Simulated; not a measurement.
Reaction (cleavage of the B–B bond): `CBBN` + `OCF` → `NBOCF` + `BC`

Isolated molecules relaxed with PBE0-D4/def2-TZVP; ΔE leaves out vibrations. CCSD(T)/CBS is the MP2 limit (def2-TZVPP, def2-QZVPP) plus CCSD(T) − MP2 in def2-TZVPP, frozen cores. This one scheme is used for every species. Functionals use def2-TZVPP. B3LYP here is the variant with VWN-RPA as its local correlation; programs differ in this. One conformer a species, not always the lowest.

**Question.** Is it downhill or uphill in electronic energy at CCSD(T)/CBS, and by how much? (Best estimate.)

**Answer.** The calculation gave: Downhill: ΔE = -136.2 kJ/mol.

**Question.** What do these levels give: PBE-D4, r2SCAN-D4, B3LYP-D4, ωB97X-V, B2PLYP, PBE, HF/def2-TZVPP, CCSD/def2-TZVPP, CCSD(T)/def2-TZVPP, MP2/def2-QZVPP, MP2/CBS(def2), CCSD/CBS(def2)? (Estimate.)

**Answer.** The program gave: PBE-D4 -122.3, r2SCAN-D4 -135.3, B3LYP-D4 -137.5, ωB97X-V -136.0, B2PLYP -141.1, PBE -122.3, HF/def2-TZVPP -155.2, CCSD/def2-TZVPP -139.4, CCSD(T)/def2-TZVPP -138.2, MP2/def2-QZVPP -142.3, MP2/CBS(def2) -141.3, CCSD/CBS(def2) -137.5 kJ/mol.

Largest T1 diagnostic among the species: 0.012.

In def2-TZVPP, CCSD(T) changes the Hartree–Fock value by +17.0 kJ/mol (the triples alone add +1.2 kJ/mol) and MP2 changes it by +11.9 kJ/mol. From PBE to PBE0 (25 % exact exchange), in def2-TZVPP and without D4, ΔE moves by −5.9 kJ/mol.

Wall times of runs on species here (6 to 11 atoms): PBE0-D4/def2-TZVPP single point (4 runs), 0.9 to 2.9 s each; r2SCAN-D4/def2-TZVPP single point (4 runs), 1.6 to 5.5 s each; MP2/def2-QZVPP single point (3 runs), 4.3 to 25 s each; CCSD(T)/def2-TZVPP single point (4 runs), 7 to 98 s each. They ran on 2 to 4 threads of Arm Neoverse V2 (where recorded). Some hosts were shared, and the program was a development build.
